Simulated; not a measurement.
Harmonic frequencies (cm⁻¹) at PBE0-D4/def2-TZVP from the program: 50, 81, 105, 109, 123, 143, 164, 270, 345, 471, 493, 608, 626, 652, 726, 799, 844, 880, 937, 939, 1129, 1179, 1201, 1261, 1449, 1454, 1476, 1491, 1496, 2083, 2211, 2223, 2227, 2984, 3035, 3065, 3096, 3158, 3163.

Each molecule was computed in one conformer, which needn't be the lowest.

Problem. Which molecule is it?
A. `[CH3][GeH]([CH3])[Cl]`
B. `C[O][GeH]([F])[F]`
C. `[CH3][GeH]([SiH3])[Cl]`
D. `C[O][GeH]([CH3])[SiH3]`

Solution. D.

Wall times of runs on species here: PBE0-D4/def2-TZVP vibrational analysis (4 runs), 2.3 to 4.6 min each. They ran on 2 to 4 threads of various Arm Neoverse processors (where recorded), plus one NVIDIA H100 GPU for one of the runs. Some shared hosts and GPUs; development build.
